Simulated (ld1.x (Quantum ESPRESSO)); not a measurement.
**Pd ultrasoft: all-electron and pseudo phase curves**

```json
{
  "Element": "palladium",
  "Generator": "ld1.x (Quantum ESPRESSO) 7.5",
  "Type": "ultrasoft",
  "Functional": "LDA (PZ)",
  "Relativity": "fully relativistic",
  "Frozen core": "[Ar] 3d10 4s2",
  "Valence charge": "16",
  "Reference configuration": "4p6 4d10 5s0 5p0",
  "Partial waves": "5s (bound, empty): rcut 2.05, rcutus 2.45 bohr; 5s channel at 0.15 Ry: rcut 2.05, rcutus 2.45 bohr; 4p (bound): rcut 1.45, rcutus 1.90 bohr; 5p (bound, empty): rcut 1.45, rcutus 1.90 bohr; 4d (bound): rcut 1.55, rcutus 1.65 bohr; 4d channel at 0.55 Ry: rcut 1.55, rcutus 1.65 bohr",
  "Local potential": "all-electron potential smoothed inside 1.25 bohr (lloc = -1)",
  "Core correction": "Bessel-smoothed model core inside 1.60 bohr",
  "Augmentation charge": "PSQ, inside the norm-conserving radii"
}
```

Open shells are filled in proportion to 2j + 1 (rel_dist='average').

The phase is arctan(r·u′/u) with u = r·R(r), unwrapped; energies in Ry, scanned from -6 to 5 Ry. A pole is an energy at which the radial function vanishes at the test radius. The pseudo phase is shifted by a multiple of π to meet the all-electron one at the reference energy, and phase errors are pseudo minus all-electron; the curves can meet again beyond the range given. Levels narrower than the energy grid can be missing from the lists of poles.

Problem. For each channel, where are the poles, and over which energies does the pseudopotential scatter like the atom?

Solution.

| channel | radius (bohr) | reference energy (Ry) | poles, all-electron | poles, pseudo | unbroken range about the reference energy with phases within 0.05 rad | phase error 1 Ry above the reference energy (rad) |
| --- | --- | --- | --- | --- | --- | --- |
| s | 2.66 | -0.27 | 1.95 | 1.94 | below 4.0 | -0.000 |
| p1/2 | 2.66 | -0.03 | -3.98, 3.03 | -4.47, -3.98, 2.67 | -4.4 to 3.2 | -0.025 |
| p3/2 | 2.66 | -0.02 | -3.64, 3.21 | -4.96, -3.64, 2.85 | -4.9 to 3.4 | -0.025 |
| d3/2 | 2.66 | -0.34 | -0.07 | -0.07 | the whole range | +0.000 |
| d5/2 | 2.66 | -0.30 | -0.02 | -0.02 | the whole range | -0.000 |

Note: ghost state, extra bound levels that the all-electron valence spectrum of the same l lacks: s at -369.6 eV (p1/2, p3/2 not tested). A true bound ghost makes a file unfit for plane-wave use. Its overlap operator is not positive definite in a basis up to 400 Ry (lowest eigenvalue p1/2 -0.45, p3/2 -0.40), so the file is unfit for use: the generalised eigenproblem breaks down once the basis is large enough, and its test numbers describe a broken file.

Phases in the p3/2 channel:

```tsv
E (Ry)	all-electron	pseudo
-6.00	1.409	4.553
-5.48	1.400	4.547
-4.96	1.389	1.573
-4.44	1.372	1.364
-3.92	1.322	1.317
-3.40	-1.742	-1.744
-2.88	-1.786	-1.788
-2.36	-1.817	-1.819
-1.84	-1.854	-1.856
-1.32	-1.906	-1.908
-0.80	-1.992	-1.994
-0.28	-2.160	-2.160
0.24	-2.596	-2.597
0.76	-3.628	-3.650
1.28	-4.269	-4.294
1.80	-4.498	-4.523
2.32	-4.608	-4.637
2.84	-4.676	-4.711
3.36	-4.725	-4.773
3.88	-4.767	-4.837
4.40	-4.808	-4.924
4.92	-4.854	-5.087
```

The run behind this took 3.2 s (wall time) on one thread (processor not recorded).
